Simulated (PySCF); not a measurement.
A geometry optimisation, step by step.

Species: TaCp2I2, C₁₀H₁₀I₂Ta (doublet state).
Bonds: Ta1–C2, Ta1–C3, Ta1–C4, Ta1–C5, Ta1–C6, Ta1–C12, Ta1–C13, Ta1–C14, Ta1–C15, Ta1–C16, Ta1–I22, Ta1–I23, C2–C3, C2–C6, C3–C4, C4–C5, C5–C6, C12–C13, C12–C16, C13–C14, C14–C15, C15–C16. Hydrogens: H7 on C2; H8 on C3; H9 on C4; H10 on C5; H11 on C6; H17 on C12; H18 on C13; H19 on C14; H20 on C15; H21 on C16.

Method: PBE0-D3(BJ)/def2-SVP geometry optimisation, gas phase, def2 core potentials past Kr (PySCF); unrestricted, density fitting, grid level 1; the optimiser is geomeTRIC in internal coordinates, started from a GFN1-xTB structure with every atom displaced at random (about 0.03 Å). 6 of its 16 geometries are shown. The frame can shift and turn from step to step; on so coarse a grid that alone can change the energy by a few meV, and forces under 0.02 eV/Å are noise.

Step 0: E = -28270.4483 eV, largest atomic force 6.434 eV/Å
```
atom  x, y, z in Å  |  force x, y, z in eV/Å
Ta1     0.579   -0.080    0.014   -0.606   1.446  -0.540
C2     -1.372    0.114    1.354    0.958   0.559   0.643
C3     -0.533    1.151    1.729    4.069   0.359   1.595
C4      0.771    0.547    2.306   -5.846  -1.919  -1.880
C5      0.492   -0.871    2.221    1.842   1.341   2.136
C6     -0.751   -1.103    1.628   -0.415  -2.240   0.223
H7     -2.330    0.259    0.982   -1.913   0.120  -0.904
H8     -0.634    2.236    1.725   -0.410  -0.068  -0.347
H9      1.495    1.072    2.838    1.615   0.821   0.632
H10     1.170   -1.599    2.681   -0.274  -0.091  -0.484
H11    -1.215   -2.102    1.527    0.342   0.486  -0.125
C12    -1.188   -0.604   -1.488   -3.703   2.338   1.045
C13    -0.084   -1.105   -2.022    3.435  -2.972  -1.277
C14     0.807   -0.040   -2.272    3.248  -1.855  -2.290
C15     0.140    1.118   -2.036   -0.809   4.480  -0.154
C16    -1.111    0.850   -1.509   -0.574  -1.971   0.121
H17    -2.076   -1.142   -1.232   -0.533  -0.488   0.391
H18     0.188   -2.163   -2.150   -0.246   0.348   0.020
H19     1.830   -0.146   -2.740   -1.186   0.178   0.668
H20     0.431    2.171   -2.230    0.354  -0.833   0.154
H21    -1.949    1.501   -1.300    0.123   0.381   0.293
I22     2.617    1.871    0.027    0.099   0.164   0.037
I23     2.579   -1.946   -0.073    0.430  -0.584   0.043
```

Step 3: E = -28271.6825 eV, largest atomic force 0.483 eV/Å
```
atom  x, y, z in Å  |  force x, y, z in eV/Å
Ta1     0.555   -0.054    0.002   -0.236   0.390  -0.160
C2     -1.372    0.126    1.371    0.158  -0.170  -0.022
C3     -0.476    1.161    1.757   -0.177   0.079  -0.062
C4      0.649    0.544    2.365    0.195   0.131   0.386
C5      0.472   -0.847    2.337   -0.143  -0.192  -0.071
C6     -0.765   -1.130    1.689    0.106   0.206   0.032
H7     -2.356    0.258    0.920    0.103   0.008   0.047
H8     -0.607    2.237    1.661   -0.115  -0.011  -0.044
H9      1.490    1.079    2.805    0.015  -0.105  -0.150
H10     1.180   -1.584    2.706    0.003  -0.021  -0.015
H11    -1.185   -2.121    1.528   -0.010  -0.004  -0.029
C12    -1.232   -0.592   -1.525    0.190  -0.357  -0.123
C13    -0.044   -1.140   -2.071   -0.065   0.221   0.172
C14     0.823   -0.050   -2.380   -0.108   0.084  -0.024
C15     0.135    1.165   -2.083    0.052  -0.252   0.043
C16    -1.114    0.824   -1.531   -0.110   0.137  -0.109
H17    -2.102   -1.155   -1.191    0.041  -0.040   0.036
H18     0.209   -2.191   -2.184   -0.087  -0.027  -0.022
H19     1.827   -0.138   -2.791    0.003   0.039   0.050
H20     0.511    2.176   -2.215    0.088  -0.008  -0.010
H21    -1.885    1.522   -1.206    0.082   0.036   0.043
I22     2.593    1.918    0.033   -0.006  -0.083   0.022
I23     2.551   -2.018   -0.018    0.021  -0.063   0.011
```

Step 6: E = -28271.7095 eV, largest atomic force 0.237 eV/Å
```
atom  x, y, z in Å  |  force x, y, z in eV/Å
Ta1     0.544   -0.038   -0.004   -0.076   0.223   0.032
C2     -1.361    0.129    1.372   -0.033  -0.004  -0.013
C3     -0.482    1.173    1.766    0.028   0.003   0.001
C4      0.650    0.562    2.380   -0.002  -0.056  -0.024
C5      0.478   -0.835    2.338    0.060   0.004  -0.020
C6     -0.751   -1.118    1.689    0.004  -0.066  -0.009
H7     -2.343    0.259    0.924   -0.007   0.007   0.006
H8     -0.649    2.243    1.658    0.001   0.002   0.010
H9      1.521    1.081    2.772   -0.003   0.016   0.013
H10     1.192   -1.575    2.691    0.002   0.010   0.010
H11    -1.166   -2.110    1.514   -0.001   0.001   0.004
C12    -1.237   -0.603   -1.524   -0.057   0.046   0.015
C13    -0.051   -1.142   -2.063    0.051  -0.060  -0.012
C14     0.811   -0.054   -2.383    0.068  -0.076   0.000
C15     0.127    1.154   -2.088   -0.006   0.040  -0.003
C16    -1.127    0.821   -1.539    0.027  -0.051   0.013
H17    -2.090   -1.179   -1.168   -0.007   0.006  -0.004
H18     0.183   -2.197   -2.179   -0.003   0.003  -0.004
H19     1.822   -0.136   -2.777   -0.005   0.001  -0.001
H20     0.525    2.157   -2.219   -0.013   0.003   0.001
H21    -1.875    1.532   -1.193   -0.012  -0.007  -0.004
I22     2.605    1.896    0.029    0.004  -0.029  -0.006
I23     2.530   -2.030   -0.017   -0.018  -0.015  -0.005
```

Step 9: E = -28271.7149 eV, largest atomic force 0.059 eV/Å
```
atom  x, y, z in Å  |  force x, y, z in eV/Å
Ta1     0.539   -0.017   -0.007   -0.041   0.040  -0.017
C2     -1.353    0.125    1.385    0.006  -0.014   0.022
C3     -0.484    1.182    1.772   -0.018  -0.004   0.001
C4      0.662    0.586    2.372    0.039  -0.022  -0.001
C5      0.512   -0.813    2.329   -0.004   0.004   0.026
C6     -0.721   -1.115    1.693   -0.007   0.014   0.006
H7     -2.345    0.246    0.955    0.010  -0.016  -0.013
H8     -0.674    2.250    1.678    0.013   0.001  -0.009
H9      1.529    1.116    2.758   -0.017   0.014   0.006
H10     1.241   -1.538    2.683   -0.001  -0.008  -0.013
H11    -1.124   -2.112    1.525    0.004  -0.002  -0.002
C12    -1.245   -0.620   -1.517    0.008  -0.016   0.000
C13    -0.055   -1.155   -2.051   -0.011   0.016  -0.022
C14     0.799   -0.064   -2.384   -0.001  -0.008   0.003
C15     0.105    1.143   -2.099    0.001  -0.017  -0.005
C16    -1.145    0.803   -1.543    0.003   0.011   0.009
H17    -2.093   -1.198   -1.155   -0.002   0.006   0.001
H18     0.183   -2.211   -2.163    0.015   0.000   0.012
H19     1.811   -0.141   -2.778   -0.002  -0.006  -0.009
H20     0.490    2.150   -2.244    0.004  -0.001   0.005
H21    -1.901    1.508   -1.202    0.000   0.003  -0.005
I22     2.614    1.893    0.000   -0.001   0.007   0.000
I23     2.514   -2.028   -0.030    0.002  -0.001   0.004
```

Step 12: E = -28271.7156 eV, largest atomic force 0.035 eV/Å
```
atom  x, y, z in Å  |  force x, y, z in eV/Å
Ta1     0.536   -0.005   -0.009    0.004  -0.035   0.002
C2     -1.350    0.110    1.392    0.002   0.011  -0.006
C3     -0.495    1.182    1.770   -0.006  -0.006   0.007
C4      0.663    0.606    2.369   -0.009   0.013  -0.002
C5      0.533   -0.794    2.335   -0.001  -0.001  -0.006
C6     -0.698   -1.117    1.704    0.011  -0.006   0.000
H7     -2.342    0.211    0.958   -0.004   0.004   0.003
H8     -0.696    2.247    1.668   -0.004  -0.001   0.000
H9      1.518    1.155    2.754    0.005  -0.002  -0.004
H10     1.273   -1.510    2.684    0.001   0.004   0.004
H11    -1.085   -2.122    1.539    0.001   0.000   0.000
C12    -1.244   -0.639   -1.511    0.007   0.005   0.000
C13    -0.049   -1.165   -2.046   -0.011  -0.004   0.008
C14     0.791   -0.067   -2.388    0.004   0.008   0.003
C15     0.085    1.135   -2.108    0.001   0.001  -0.006
C16    -1.159    0.784   -1.545   -0.004   0.004  -0.006
H17    -2.086   -1.223   -1.143    0.002  -0.004   0.001
H18     0.204   -2.217   -2.147   -0.005  -0.001   0.000
H19     1.801   -0.137   -2.788    0.001   0.002   0.003
H20     0.460    2.144   -2.258    0.001  -0.001  -0.003
H21    -1.923    1.484   -1.209    0.002   0.001   0.003
I22     2.590    1.926   -0.017   -0.003   0.003   0.004
I23     2.529   -2.001   -0.026    0.004   0.006  -0.003
```

Step 15: E = -28271.7161 eV, largest atomic force 0.022 eV/Å
```
atom  x, y, z in Å  |  force x, y, z in eV/Å
Ta1     0.535    0.000   -0.010    0.009  -0.007   0.007
C2     -1.350    0.099    1.393   -0.004  -0.012  -0.004
C3     -0.509    1.183    1.767    0.011   0.007  -0.008
C4      0.658    0.624    2.365   -0.011   0.001   0.008
C5      0.545   -0.778    2.337    0.008   0.002  -0.006
C6     -0.682   -1.119    1.709   -0.006   0.000  -0.003
H7     -2.345    0.187    0.962    0.000   0.000   0.003
H8     -0.723    2.245    1.660   -0.003  -0.001   0.002
H9      1.508    1.185    2.744   -0.001  -0.001   0.001
H10     1.295   -1.483    2.688    0.002   0.004   0.001
H11    -1.057   -2.129    1.548    0.000   0.000   0.002
C12    -1.240   -0.656   -1.505   -0.017   0.011   0.002
C13    -0.042   -1.174   -2.039    0.022   0.001   0.004
C14     0.790   -0.071   -2.388   -0.008  -0.009  -0.005
C15     0.072    1.126   -2.115   -0.001   0.005   0.006
C16    -1.168    0.768   -1.548    0.005   0.001  -0.002
H17    -2.075   -1.247   -1.133   -0.001   0.002  -0.001
H18     0.221   -2.225   -2.134   -0.004  -0.001  -0.003
H19     1.800   -0.133   -2.787    0.001  -0.002   0.000
H20     0.439    2.138   -2.271    0.000   0.000  -0.001
H21    -1.936    1.463   -1.214   -0.002  -0.002   0.000
I22     2.566    1.956   -0.024   -0.001   0.000  -0.003
I23     2.554   -1.969   -0.025   -0.001  -0.001   0.001
```

Question: Summarise the path.

Answer: The energy falls by 29.24 kcal/mol from step 0 to step 15; nine tenths of that is first reached at step 2. It falls at every step. The largest force goes from 6.434 to 0.022 eV/Å. Among the bonds Ta1–C5 changes most, from 2.346 to 2.472 Å; the atoms move by 0.079 Å rms after alignment.

Question: Follow the three bonds and two angles with the largest change from start to end.

Answer: 
```tsv
step	E above end (kcal/mol)	largest force (eV/Å)	Ta1–C5 (Å)	C3–C4 (Å)	Ta1–C14 (Å)	Ta1–C4–H9 (°)	Ta1–C16–H21 (°)
0	29.24	6.434	2.346	1.548	2.298	132.9	129.8
1	5.85	1.739	2.419	1.455	2.361	129.1	126.9
2	2.42	0.901	2.443	1.419	2.381	126.0	124.5
3	0.77	0.483	2.467	1.419	2.397	122.8	122.0
4	0.32	0.274	2.478	1.426	2.399	120.7	120.5
5	0.22	0.264	2.478	1.425	2.397	120.3	120.3
6	0.15	0.237	2.476	1.425	2.394	120.0	120.2
7	0.10	0.188	2.472	1.425	2.392	119.9	120.2
8	0.05	0.120	2.470	1.424	2.391	120.0	120.2
9	0.03	0.059	2.469	1.424	2.391	120.2	120.2
10	0.02	0.042	2.470	1.425	2.392	120.4	120.3
11	0.01	0.035	2.472	1.425	2.393	120.5	120.3
12	0.01	0.035	2.473	1.425	2.393	120.6	120.3
13	0.01	0.031	2.474	1.425	2.393	120.5	120.3
14	0.00	0.028	2.473	1.425	2.393	120.5	120.3
15	0.00	0.022	2.472	1.425	2.393	120.5	120.3
```

What follows is the cost of the whole optimisation. Hardware: one thread, Arm Neoverse V1 (aarch64), shared host. Cost: 51 min of wall time, 2.0 GiB resident at most.
